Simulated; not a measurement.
Neutral promethium, configuration [Xe] 4f5 6s1 7s1 (not the ground configuration).

Method: scalar-relativistic Kohn-Sham, r2SCAN, spin-polarised, spherical densities, finite nucleus; open shells are filled with parallel spins first (spin-orbit coupling, left out, can overturn this in heavy ions); meta-GGA in the generalised Kohn-Sham scheme; Fermi nuclear charge, rms radius 4.962 fm; computed with a radial shooting solver on a logarithmic mesh with Libxc functionals.

Energy parts (hartree):
part                       energy
total                 -10021.1384
kinetic                10687.9903
electron-nucleus      -24359.8383
Hartree                 3880.0042
exchange-correlation    -229.2945

Orbitals (lengths in bohr, moments of r in powers of bohr; <r^-3> diverges for s and p1/2; r(max) is where P^2 peaks):
orbital,occ.,eigenvalue (hartree),<r^2>,<r>,<r^-3>,r(max)
1s up,1,-1657.074,0.0007320,0.02318,-,0.01479
1s down,1,-1657.074,0.0007320,0.02318,-,0.01479
2s up,1,-270.2365,0.01156,0.09893,-,0.08376
2s down,1,-270.2372,0.01156,0.09893,-,0.08376
2p up,3,-241.2174,0.009265,0.08711,9579,0.06762
2p down,3,-241.2176,0.009265,0.08711,9579,0.06762
3s up,1,-59.30077,0.07734,0.2601,-,0.2383
3s down,1,-59.23423,0.07723,0.2600,-,0.2382
3p up,3,-50.13852,0.07751,0.2586,1972,0.2336
3p down,3,-50.07178,0.07737,0.2583,1976,0.2335
3d up,5,-37.57907,0.06575,0.2364,267.3,0.1921
3d down,5,-37.52665,0.06557,0.2361,267.8,0.1920
4s up,1,-12.06330,0.3973,0.5935,-,0.5524
4s down,1,-11.88375,0.3968,0.5932,-,0.5520
4p up,3,-9.04311,0.4488,0.6283,426.8,0.5764
4p down,3,-8.86042,0.4482,0.6279,427.1,0.5758
4d up,5,-4.76205,0.5511,0.6892,48.07,0.6032
4d down,5,-4.57476,0.5518,0.6893,48.09,0.6024
4f up,5,-0.22961,1.446,1.028,5.589,0.6366
4f down,0,-0.06170,1.863,1.123,5.235,0.6393
5s up,1,-1.73085,2.316,1.435,-,1.287
5s down,1,-1.62845,2.422,1.467,-,1.304
5p up,3,-0.99781,3.196,1.677,58.18,1.456
5p down,3,-0.92197,3.315,1.710,53.67,1.482
6s up,1,-0.22045,18.08,4.007,-,3.528
7s up,1,-0.04772,117.2,10.33,-,9.622

The highest occupied level is 7s up at -1.299 eV. The configuration is held as typed, so some empty levels lie below it. The density falls to 0.001 e/bohr^3 at r = 4.57 bohr. The spin density at the nucleus is 31.93 e/bohr^3 (1s 0.18, 2s -0.09, 3s -9.62, 4s -0.59, 5s 15.38, 6s 23.78, 7s 2.88). The electron density at the nucleus is 5.136e+05 e/bohr^3 (large components only).

Run time: the calculation behind this took 0.28 s of wall time on one thread (processor not recorded).
